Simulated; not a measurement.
All-electron atom: Ra3+ in [Hg] 6p5. Method: scalar-relativistic Kohn-Sham, PBE, spin-polarised, spherical densities, point nucleus; open shells are filled with parallel spins first (spin-orbit coupling, left out, can overturn this in heavy ions); computed with a radial shooting solver on a logarithmic mesh with Libxc functionals.

Unscreened Slater integrals over Kohn-Sham orbitals (cm^-1). They are taken over the spin-up orbitals.

\begin{tabular}{lr}
integral & value \\ \hline
F0(6p,6p) & 99079 \\
F2(6p,6p) & 54603 \\
F0(6p,6s) & 107500 \\
G1(6p,6s) & 67946 \\
F0(6p,5d) & 120310 \\
F2(6p,5d) & 40581 \\
G1(6p,5d) & 13073 \\
G3(6p,5d) & 12159 \\
F0(6s,6s) & 119790 \\
F0(6s,5d) & 140770 \\
G2(6s,5d) & 25958 \\
F0(5d,5d) & 198650 \\
F2(5d,5d) & 105270 \\
F4(5d,5d) & 71366 \\
\end{tabular}

Derived for the open shells (J is the average intra-shell exchange parameter used in DFT+U). 6p: J = F2/5 = 10920 cm^-1.

Timing: the calculation behind this took 0.43 s (wall time) on one thread (processor not recorded).
